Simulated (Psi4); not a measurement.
# MP2, SCS-MP2 and SOS-MP2 from spin components

System: NO, charge +1, singlet, at a GFN2-xTB geometry (a state made from the parent by changing its charge). Level: MP2/6-311G** in Psi4 1.11. Sums are taken with unrounded values, so a last digit can differ.

Input for Psi4:
```
memory 2 GB

molecule {
1 1
  N    -0.00000000   -0.00000000   -0.56106207
  O     0.00000000    0.00000000    0.49092931
}

set basis 6-311g**

energy('mp2')
print_variables()
```

It gave an SCF energy of -128.948324 Eh, a same-spin correlation energy of -0.098884 Eh and an opposite-spin one of -0.292545 Eh.

Task: Work out the MP2, SCS-MP2 (6/5 and 1/3) and SOS-MP2 (1.3 and 0) correlation and total energies.

Result: MP2: -0.292545 + (-0.098884) = -0.391429 Eh, total -129.339753 Eh, as the program printed. SCS-MP2: 1.2 × (-0.292545) + (-0.098884)/3 = -0.384016 Eh, total -129.332339 Eh. SOS-MP2: 1.3 × (-0.292545) = -0.380309 Eh, total -129.328632 Eh. Opposite spins carry 75 % of the MP2 correlation; same-spin pairs are already kept apart by exchange.
